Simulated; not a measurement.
Calculated with an electronic-structure code (gas phase, PBE0-D4/def2-TZVP geometries, no zero-point term in ΔE). CCSD(T)/CBS adds triple-zeta CCSD(T) − MP2 to the extrapolated MP2 energy (def2 sets, frozen cores). DFT in def2-TZVPP. One conformer a species, not always the lowest.

Consider the ligand exchange at the Al–C bond: `C/C(Cl)=[CH]\[AlH2]` + `O[SiH2][AlH2]` → `[AlH2][O][SiH2][AlH2]` + `C=C(C)Cl`.

CCSD(T)/CBS gives -145.0 kJ/mol.

Question: Another level gave -142.0 kJ/mol. Which?
A. B2PLYP/def2-TZVPP
B. HF/def2-TZVPP
C. r2SCAN-D4/def2-TZVPP
D. PBE-D4/def2-TZVPP

Answer: C. r2SCAN-D4 -142.0, PBE-D4 -130.1, B2PLYP -149.0, HF/def2-TZVPP -164.4 kJ/mol.

Largest T1 diagnostic among the species: 0.013.

In def2-TZVPP, CCSD(T) changes the Hartree–Fock value by +18.6 kJ/mol (the triples alone add +4.1 kJ/mol) and MP2 changes it by +19.3 kJ/mol. From PBE to PBE0 (25 % exact exchange), in def2-TZVPP and without D4, ΔE moves by −5.4 kJ/mol.

CCSD(T)/CBS has its own doubt, a few kJ/mol and more with outer-core shells, so smaller differences from it don't rank the levels.

Wall-clock times of runs on species here (8 to 11 atoms): PBE-D4/def2-TZVPP single point (4 runs), 1.3 to 3.6 s each; PBE0-D4/def2-TZVP vibrational analysis (3 runs), 53 s to 2.8 min each. They ran on 2 to 4 threads of Arm Neoverse N1 or Arm Neoverse V2. The hosts were shared, so the times are rough. The program was a development build.
